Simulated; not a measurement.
The numbers below are computed, except where a source is named.
Ionisation ladder of silicon, from Si3+ to Si6+. Each ion is in the ground configuration listed by NIST, and IE = E(next ion) - E(this ion). Code: a radial shooting solver on a logarithmic mesh with Libxc functionals. Model: scalar-relativistic Kohn-Sham, BLYP, spin-polarised, spherical densities, point nucleus; open shells are filled with parallel spins first.

species,configuration,"IE, Delta-SCF (eV)",<r> HOMO (bohr),"IE, NIST (eV)",kind,error (eV)
Si3+,[Ne] 3s1,45.930,1.83,45.142,exp.,+0.789
Si4+,[Ne],167.19,0.531,166.77,exp.,+0.4
Si5+,[He] 2s2 2p5,205.83,0.509,205.28,semi-emp.,+0.6
Si6+,[He] 2s2 2p4,246.24,0.489,246.57,semi-emp.,-0.3

Reference values: NIST Atomic Spectra Database (exp. = measured, semi-emp. = semi-empirical, theory = theoretical value adopted there). The ionisation energy per charge of the ion left behind rises most, in proportion, at Si4+ ([Ne]), from 11.483 to 33.438 eV. Against the entries that are not theoretical the mean signed error is +0.5 % and the largest +1.7 %. Open shells are spherical and high-spin; term and fine-structure splittings are not resolved.

Run times: 5 timed runs behind this took 0.1 to 5.5 s of wall time each (median 0.11 s), on one thread (processor not recorded).
